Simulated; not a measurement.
Results of a calculation; reference values are marked as such.
Bi+, 82 electrons, occupied as [Hg] 6p2.

Code: a radial shooting solver on a logarithmic mesh with Libxc functionals. Model: Dirac Kohn-Sham, PBE, spin-unpolarised, spherical densities, finite nucleus; open shells fill j = l - 1/2 first; Fermi nuclear charge, rms radius 5.5211 fm.

Energy parts (hartree):
total: -21574.6859
kinetic: 25199.7330
electron-nucleus: -54652.3400
Hartree: 8276.2611
exchange-correlation: -398.3400

Orbitals (lengths in bohr, moments of r in powers of bohr):
| orbital | occ. | eigenvalue (hartree) | <r^4> | <r> |
|---|---|---|---|---|
| 1s1/2 | 2 | -3324.281 | 3.333e-07 | 0.01580 |
| 2s1/2 | 2 | -597.0058 | 0.00004750 | 0.06579 |
| 2p1/2 | 2 | -573.8805 | 0.00002789 | 0.05388 |
| 2p3/2 | 4 | -488.6443 | 0.00004565 | 0.06293 |
| 3s1/2 | 2 | -144.2888 | 0.001711 | 0.1710 |
| 3p1/2 | 2 | -133.7749 | 0.001478 | 0.1615 |
| 3p3/2 | 4 | -114.6908 | 0.002122 | 0.1780 |
| 3d3/2 | 4 | -97.36134 | 0.001385 | 0.1545 |
| 3d5/2 | 6 | -93.31483 | 0.001542 | 0.1595 |
| 4s1/2 | 2 | -33.31307 | 0.03717 | 0.3770 |
| 4p1/2 | 2 | -28.72878 | 0.03902 | 0.3778 |
| 4p3/2 | 4 | -24.02596 | 0.05504 | 0.4124 |
| 4d3/2 | 4 | -16.54530 | 0.06285 | 0.4161 |
| 4d5/2 | 6 | -15.66739 | 0.06956 | 0.4271 |
| 5s1/2 | 2 | -6.03414 | 0.8625 | 0.8320 |
| 4f5/2 | 6 | -5.96074 | 0.1014 | 0.4380 |
| 4f7/2 | 8 | -5.75898 | 0.1071 | 0.4442 |
| 5p1/2 | 2 | -4.44361 | 1.151 | 0.8856 |
| 5p3/2 | 4 | -3.53837 | 1.706 | 0.9752 |
| 5d3/2 | 4 | -1.31873 | 4.820 | 1.210 |
| 5d5/2 | 6 | -1.20860 | 5.612 | 1.254 |
| 6s1/2 | 2 | -0.78326 | 40.43 | 2.139 |
| 6p1/2 | 2 | -0.46099 | 95.12 | 2.601 |
| 6p3/2 | 0 | -0.37900 | 153.9 | 2.936 |

The highest occupied level is 6p1/2 at -12.544 eV. The electron density at the nucleus is 2.969e+06 e/bohr^3.

Run time: the calculation behind this took 0.18 s on one thread of Arm Neoverse V2. The host was shared, so the time is rough.
